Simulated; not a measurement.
Reactions of CH8Al2Si, SMILES `[CH3][Al]([AlH2])[SiH3]`.

Gas-phase electronic energies from the program, PBE0-D4/def2-TZVP geometries. CCSD(T)/CBS adds triple-zeta CCSD(T) − MP2 to the extrapolated MP2 energy (def2 sets, frozen cores). This one scheme is used for every species, atoms too. Double bonds are as drawn, so ΔE can hold a change between cis and trans. Functionals use def2-TZVPP. B3LYP here is the variant with VWN-RPA as its local correlation; programs differ in this. No spin–orbit coupling; open shells (•) take unrestricted orbitals. Spin–orbit coupling would lower the free atoms: a little for Al, C, Si. Bonds to Se are less sure, by a few kJ/mol each and by 10 to 20 or more in all where they break to atoms, as the def2 sets lack core-valence functions. Scalar relativity is left out up to krypton. Each species was taken in one conformer, which may not be the lowest. Close contacts that the SMILES don't draw, and that count in the energies: Cl···Al 2.50 Å in `[CH3][Al]([AlH2])[CH2]Cl`.

```json
{"reaction": "`[CH3][Al]([AlH2])[SiH3]` → 2 Al• + C• + 8 H• + Si•", "CCSD(T)/CBS(def2) (kJ/mol)": "3490"}
{"reaction": "`[CH3][Al]([AlH2])[SiH3]` + `CCl` → `[CH3][Al]([AlH2])[CH2]Cl` + SiH₄", "CCSD(T)/CBS(def2) (kJ/mol)": "-6"}
{"reaction": "`[CH3][Al]([AlH2])[SiH3]` + NH₃ → `[CH3][Al]([NH2])[AlH2]` + SiH₄", "CCSD(T)/CBS(def2) (kJ/mol)": "?"}
{"reaction": "`[CH3][Al]([AlH2])[SiH3]` + `N=C=O` → `O=C=[N][AlH2]` + `[CH3][AlH][SiH3]`", "CCSD(T)/CBS(def2) (kJ/mol)": "-146"}
{"reaction": "`[CH3][Al]([AlH2])[SiH3]` + H₂O → `[CH3][Al]([OH])[SiH3]` + `[AlH3]`", "CCSD(T)/CBS(def2) (kJ/mol)": "-137"}
{"reaction": "`[CH3][Al]([AlH2])[SiH3]` + CH₃OH → `[CH3][Al]([SiH3])[CH2]O` + `[AlH3]`", "CCSD(T)/CBS(def2) (kJ/mol)": "23"}
{"reaction": "`[CH3][Al]([AlH2])[SiH3]` + `C/N=C/[SeH]` → `C/N=C\\[Se][AlH2]` + `[CH3][AlH][SiH3]`", "CCSD(T)/CBS(def2) (kJ/mol)": "?"}
```

Task: Fill in the missing values. (An estimate is asked.)

Result: the program gave: `[CH3][Al]([AlH2])[SiH3]` + NH₃ → `[CH3][Al]([NH2])[AlH2]` + SiH₄: -92.4 kJ/mol; `[CH3][Al]([AlH2])[SiH3]` + `C/N=C/[SeH]` → `C/N=C\[Se][AlH2]` + `[CH3][AlH][SiH3]`: -120.8 kJ/mol.

Largest T1 diagnostic: 0.018, for Al•.

Wall-clock times of runs on species here (3 to 14 atoms): PBE0-D4/def2-TZVPP single point (16 runs), 0.2 to 7 s each on 2 to 4 threads; PBE0-D4/def2-TZVP relaxation (16 runs), 0.8 s to 3.5 min each on 2 to 4 threads; PBE0-D4/def2-TZVP vibrational analysis (11 runs), 0.8 s to 2.7 min each on 2 threads; CCSD(T)/def2-TZVPP single point (16 runs), 0.3 s to 13 min each on 2 to 4 threads, plus one NVIDIA H100 GPU for one of the runs. They ran on various AMD EPYC, Arm Neoverse and Intel Xeon processors (where recorded). Some hosts and some GPUs were shared, and the program was a development build.
